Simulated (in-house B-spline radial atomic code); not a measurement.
A radial electron density 4πr²n(r) was computed for an atom or ion in its tabulated ground configuration with a B-spline radial code for spherical atoms; method: Dirac-Kohn-Sham PBE, spherical fractional occupations. Columns: r (bohr), 4πr²n(r) (electrons per bohr), bar.

```
0.000198    4.469 #
0.000244    6.088 #
0.000301    8.219 ##
0.000371    10.98 ##
0.000457    14.53 ###
0.000564    19.13 ####
0.000695    24.95 #####
0.000857    32.27 #######
 0.00106    41.51 #########
  0.0013    52.32 ############
  0.0016    65.38 ##############
 0.00198    80.94 ##################
 0.00244    97.96 ######################
 0.00301    116.1 ##########################
 0.00371    133.9 #############################
 0.00457    149.6 #################################
 0.00563    161.1 ###################################
 0.00694    166.4 #####################################
 0.00856    164.5 ####################################
  0.0106    156.6 ##################################
   0.013    147.6 ################################
   0.016    143.5 ################################
  0.0198    150.9 #################################
  0.0244    169.8 #####################################
    0.03    190.9 ##########################################
   0.037    200.1 ############################################
  0.0456    188.8 ##########################################
  0.0563    168.8 #####################################
  0.0694    165.4 ####################################
  0.0855    185.2 #########################################
   0.105    198.4 ############################################
    0.13      174 ######################################
    0.16    136.5 ##############################
   0.197    132.2 #############################
   0.243    148.5 #################################
     0.3    131.2 #############################
    0.37    84.45 ###################
   0.456    56.08 ############
   0.562    51.45 ###########
   0.693    43.99 ##########
   0.854       28 ######
    1.05    13.47 ###
     1.3    4.551 #
     1.6    1.007 
    1.97   0.1177 
    2.43 0.005738 
       3 9.782e-05 
     3.7 3.699e-07
```

Which atom or ion is it?
A. Fm16+
B. Md17+
C. Es16+
D. Md16+

D. The area under the curve, ∫4πr²n dr = ∫r·4πr²n d(ln r) on this logarithmic grid, is 85 electrons, which only this option has. The configuration is [Xe] 4f14 5d10 5f5 6s2.

Timing: the calculation behind this needed 1.8 s on one thread (processor not recorded).
